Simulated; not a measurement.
Z-matrix (Å, degrees):
```
C
H 1 1.0849
H 1 1.0849 2 117.16
C 1 1.4451 2 120.70 3 -166.39
O 4 1.1855 1 154.61 2 82.95
O 4 1.3309 5 138.70 1 -180.00
```
Charge +1, spin multiplicity 2.

Computed with frozen-core CCSD(T)/cc-pVQZ // r2SCAN-D4/def2-TZVP. The geometry is that of the parent before the electron was removed.

```
Item                            Value
----------------------  -------------
HF energy               -226.30380 Ha
MP2 correlation energy    -0.77182 Ha
```

Task: Estimate the CCSD correlation energy, the (T) correction, the total energy and the T1 diagnostic.

Result: 
```yaml
CCSD correlation energy: -0.78850 Ha
"(T) correction": -0.03969 Ha
CCSD(T) total energy: -227.13199 Ha
T1 diagnostic: 0.038
```
